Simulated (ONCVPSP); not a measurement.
**Pseudopotential generation for Pa: ONCV, PBEsol, scalar-relativistic.**

| Property | Result |
| --- | --- |
| Element | protactinium (Pa) |
| Generator | ONCVPSP 4.0.1 |
| Type | optimised norm-conserving Vanderbilt (ONCV) |
| Functional | PBEsol |
| Relativity | scalar-relativistic |
| Frozen core | [Xe] 4f14 5d10 |
| Valence charge | 13 |
| Reference configuration | 5f2 6s2 6p6 6d1 7s2 |
| Partial waves | 6s+7s: rc 2.75 bohr, ncon 4, nbas 7, qcut 3.8 1/bohr, 2 projectors; 6p: rc 1.80 bohr, ncon 3, nbas 6, qcut 3.9 1/bohr, 3 projectors, debl 2.3 Ha; 6d: rc 2.75 bohr, ncon 4, nbas 9, qcut 4.1 1/bohr, 2 projectors, debl 2.2 Ha; 5f: rc 1.40 bohr, ncon 4, nbas 9, qcut 7 1/bohr, 3 projectors, debl 3.5 Ha |
| Local potential | polynomial inside 1.20 bohr (lpopt 1, dvloc0 4 Ha) |
| Core correction | polynomial model core, fcfact 0.35 |

All-electron outer shells of the reference configuration (PBEsol, scalar-relativistic, ld1.x):

| shell | level (eV) | outermost node (bohr) | outermost maximum (bohr) |
| --- | --- | --- | --- |
| 5d | -93.07 | 0.43 | 0.82 |
| 6s | -45.73 | 0.80 | 1.39 |
| 6p | -22.42 | 0.91 | 1.65 |
| 7s | -4.19 | 1.79 | 3.54 |
| 6d | -2.39 | 1.10 | 2.46 |
| 5f | -2.37 | 0.45 | 1.11 |

(1) Estimate the cutoffs (Ha) at which the residual kinetic energy of the hardest occupied pseudo-wave falls to 1 and 0.1 mHa per electron.

(2) Does the potential have ghost states?

(3) Which valence shell sets the plane-wave cutoff?

## Answers

(1) 169 Ha and 193 Ha.

(2) Ghosts flagged at negative energy: s at -29.5 eV, f at -223.8 eV; GHOST(+) flagged for p at 186.9 eV. A true bound ghost makes a file unfit for plane-wave use.

(3) 5f: 169 Ha for 1 mHa per electron, against 30 Ha for 6p.

Its largest configuration-test error is -16 meV (5f2 6s2 6p6 6d1 7s0). 1 of 4 tests not solved or not reliable.

The ONCVPSP run behind this took 9 s (wall time) on one thread (processor not recorded).
